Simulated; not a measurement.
Reactions of `[CH3][In]([Cl])[SeH]`.

Program: an electronic-structure code. Geometries: PBE0-D4/def2-TZVP. ΔE: electronic, gas phase. CBS: MP2 limit from def2 TZ/QZ plus the TZ coupled-cluster correction, frozen cores. This one scheme is used for every species. Elements past krypton have def2 core potentials. For In, Mg, Se outer-core shells are correlated without core-valence functions, which leaves a few kJ/mol of doubt a bond. Scalar relativity is left out up to krypton. One conformer a species, not always the lowest.

(1) Order these by ΔE at CCSD(T)/CBS, lowest first. (An estimate is asked.)
A. `[CH3][In]([Cl])[SeH]` + `[OH][Mg][O][SiH3]` → `C[O][Mg][O][SiH3]` + `[Cl][InH][SeH]`
B. `[CH3][In]([Cl])[SeH]` + HCl → `[CH3][In]([Cl])[Cl]` + H₂Se
C. `[CH3][In]([Cl])[SeH]` + `C=CCO` → `C=C([SeH])CO` + `[CH3][InH][Cl]`
D. `[CH3][In]([Cl])[SeH]` + H–F → `[CH3][In]([F])[SeH]` + HCl
E. `[CH3][In]([Cl])[SeH]` → `C[Se][InH][Cl]`
F. `[CH3][In]([Cl])[SeH]` + HCl → `[Cl][In]([Cl])[SeH]` + CH₄
G. `[CH3][In]([Cl])[SeH]` + H–F → `[F][In]([Cl])[SeH]` + CH₄

Largest T1 diagnostic: 0.013, for `[F][In]([Cl])[SeH]`.

## Answers

(1) F (-121.3 kJ/mol), G (-60.2 kJ/mol), B (-2.1 kJ/mol), E (+42.3 kJ/mol), D (+58.1 kJ/mol), A (+95.8 kJ/mol), C (+158.4 kJ/mol).

Wall times of runs on species here (2 to 11 atoms): PBE0-D4/def2-TZVP relaxation (16 runs), 0.65 to 65 s each; PBE0-D4/def2-TZVP vibrational analysis (16 runs), 1.2 s to 3.4 min each. They ran on 2 to 4 threads of AMD EPYC 7R13 or Arm Neoverse V1 (where recorded). Some hosts were shared, so the times are rough. The program was a development build.
